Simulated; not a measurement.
A set of 12 reactions (substitution), with CCSD(T)/CBS values in kJ/mol:

| reaction | ΔE |
| --- | --- |
| `O=C[SiH2]Br` + H₂Te → `O=C[TeH]` + `[SiH3]Br` | -16.8 |
| `CCOCF` + NH₃ → `NCOCF` + CH₄ | 9.7 |
| `C=CC(=C)[TeH]` + HCl → `C=CC(=C)Cl` + H₂Te | 25.5 |
| `FC(F)CC(F)(F)C(F)(F)F` + H–F → `FCC(F)(F)C(F)(F)F` + `FCF` | 79.1 |
| `BCSC[SiH3]` + `[NH2][GeH3]` → `BC[NH][GeH3]` + `[SiH3]CS` | 47.2 |
| `CCCF` + `CSS` → `CCSSC` + `CF` | 6.4 |
| `NBCF` + HBr → `NBCBr` + H–F | -51.4 |
| `NBOCF` + `OC(F)[SiH3]` → `FCOC(F)[SiH3]` + `NBO` | -10.5 |
| `N#C[O][InH][F]` + `O[SiH3]` → `N#CO[SiH3]` + `[OH][InH][F]` | 29.7 |
| `CC[N]([GeH3])[SiH2]Cl` + `C[NH][SnH]([F])[Cl]` → `CC[N](C)[SnH]([F])[Cl]` + `Cl[SiH2][NH][GeH3]` | -15.2 |
| `C=CS` + `O[Si](O)(O)S` → `C=CS[Si](O)(O)O` + H₂S | 1.2 |
| `C[CH2][GeH]` + `N=C=CO` → `COC=C=N` + `[CH3][GeH]` | 33.2 |

Program: an electronic-structure code. Geometries: PBE0-D4/def2-TZVP. ΔE: electronic, gas phase. CBS: MP2 limit from def2 TZ/QZ plus the TZ coupled-cluster correction, frozen cores. This one scheme is used for every species. Functionals use def2-TZVPP. B3LYP here is the variant with VWN-RPA as its local correlation; programs differ in this. def2 core potentials past Kr. For Br, Ge, In, Sn, Te outer-core shells are correlated without core-valence functions, which leaves a few kJ/mol of doubt a bond. Scalar relativity is left out up to krypton. Each species was taken in one conformer, which may not be the lowest.

Task: Give the mean, mean absolute and largest difference (level minus CCSD(T)/CBS, kJ/mol) for: PBE-D4, r2SCAN-D4, PBE0-D4, B3LYP-D4, B2PLYP, PBE, r2SCAN, HF/def2-TZVPP, MP2/def2-TZVPP, SCS-MP2/def2-TZVPP, CCSD/def2-TZVPP, CCSD(T)/def2-TZVPP, SCS-MP2/def2-QZVPP, CCSD/CBS(def2). (Best estimate.)

Result: Computed: 
```
             level  mean  mean absolute  largest
            PBE-D4  -3.9            6.9    -15.6
         r2SCAN-D4  -3.0            6.6    -14.1
           PBE0-D4  -1.8            4.8    -11.3
          B3LYP-D4  -2.5            6.5    -15.6
            B2PLYP  -1.7            6.1    -15.0
               PBE  -3.9            8.8    -17.5
            r2SCAN  -3.0            7.4    -15.2
     HF/def2-TZVPP   1.6           14.2    -32.3
    MP2/def2-TZVPP  -0.5            2.5     -7.1
SCS-MP2/def2-TZVPP  -0.4            2.1     -6.9
   CCSD/def2-TZVPP   0.9            4.1      8.5
CCSD(T)/def2-TZVPP  -0.1            2.5      4.9
SCS-MP2/def2-QZVPP  -0.2            1.7     -4.9
    CCSD/CBS(def2)   1.0            2.1      4.4
```

The largest T1 diagnostic in the set is 0.017, for `N#C[O][InH][F]` (customary mark 0.02).

CCSD(T)/CBS is a level of theory with its own doubt, and the functionals carry their triple-zeta basis error, so these figures describe this set and don't rank the functionals.

Wall times of runs on species here (2 to 16 atoms): PBE-D4/def2-TZVPP single point (46 runs), 0.2 to 13 s each on 2 to 4 threads, plus one NVIDIA H100 GPU for 5 of the runs; r2SCAN-D4/def2-TZVPP single point (46 runs), 0.45 to 7.5 s each on 2 to 4 threads, plus one NVIDIA H100 GPU for 5 of the runs; MP2/def2-QZVPP single point (32 runs), 3.7 to 46 s each on 2 to 4 threads, plus one NVIDIA H100 GPU for 5 of the runs; PBE0-D4/def2-TZVP vibrational analysis (38 runs), 1.2 s to 3.1 min each on 2 to 4 threads, plus one NVIDIA H100 GPU for 4 of the runs. They ran on various AMD EPYC, Arm Neoverse and Intel Xeon processors (where recorded). Some hosts and some GPUs were shared, and the program was a development build.
